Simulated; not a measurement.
def2 core potentials replace the inner electrons of I. The geometry has C5v symmetry (within 0.05 Å) and had no frequency check at the DFT level, so a distortion to lower symmetry isn't ruled out.

Cartesian coordinates (Å):
```xyz
14

Al     0.0014    -0.2018    -0.3231
Al    -0.0039     1.1871     1.9177
Al    -0.0016     1.2147    -2.5629
Al     0.0066    -1.5945     1.9349
Al    -0.0053    -1.5803    -2.5545
Al     1.3922     2.0588    -0.3242
Al     1.4058    -2.4469    -0.2983
Al    -1.3953     2.0559    -0.3248
Al    -1.3971    -2.4512    -0.2922
Al     2.2581    -0.1940     1.0720
Al    -2.2551    -0.2023     1.0744
Al     2.2653    -0.1814    -1.6986
Al    -2.2677    -0.1849    -1.6923
I     -0.0035     2.5208     4.0720
```
Charge -1, spin multiplicity 2.

Question: Estimate the highest occupied spin orbital and total energy that the program with CAM-B3LYP-D3(BJ)/def2-SVPD // PBE0-D3(BJ)/def2-SVP returns for this input.

Answer: 
| Item | Value |
|---|---|
| highest occupied spin orbital | -3.37 eV |
| total energy | -3448.5830 Ha |
